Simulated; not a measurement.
Reaction (formal exchange of groups at the Si–C bond): `[SiH3]C1([SiH3])[SiH2]S1` + `C=C([SiH3])S` → `C=C(S)[SiH2][SiH3]` + `[SiH3]C1[SiH2]S1`

Calculated with an electronic-structure code (gas phase, PBE0-D4/def2-TZVP geometries, no zero-point term in ΔE). CCSD(T)/CBS adds triple-zeta CCSD(T) − MP2 to the extrapolated MP2 energy (def2 sets, frozen cores). DFT in def2-TZVPP. B3LYP here is the variant with VWN-RPA as its local correlation; programs differ in this. Each species was taken in one conformer, which may not be the lowest.

```tsv
level	ΔE (kJ/mol)	difference from CCSD(T)/CBS
r2SCAN-D4	8.3	-9.1
B3LYP-D4	12.2	-5.2
ωB97X-V	11.4	-6.0
B2PLYP	13.3	-4.1
PBE	-2.7	-20.1
r2SCAN	7.5	-9.9
SCS-MP2/def2-TZVPP	24.2	6.8
MP2/def2-QZVPP	26.9	9.5
SCS-MP2/def2-QZVPP	25.0	7.6
MP2/CBS(def2)	27.1	9.7
CCSD(T)/CBS	17.4	0
```

Largest T1 diagnostic among the species: 0.013.

From PBE to PBE0 (25 % exact exchange), in def2-TZVPP and without D4, ΔE moves by +4.2 kJ/mol. The D4 term adds +7.4 kJ/mol with B3LYP and +3.7 kJ/mol with PBE0; it sums over pairs of atoms, weighted by their polarisabilities, and B3LYP, whose exchange is more repulsive, gets the larger term.

CCSD(T)/CBS has its own doubt, a few kJ/mol and more with outer-core shells, so smaller differences from it don't rank the levels.

Wall times of runs on species here (10 to 13 atoms): PBE0-D4/def2-TZVPP single point (4 runs), 4.2 to 6.5 s each; B3LYP-D4/def2-TZVPP single point (4 runs), 6.5 to 9.5 s each; MP2/def2-QZVPP single point (4 runs), 33 to 54 s each; CCSD(T)/def2-TZVPP single point (4 runs), 1.9 to 11 min each. They ran on 2 to 4 threads of Arm Neoverse V1 or Arm Neoverse V2. The hosts were shared, and the program was a development build.
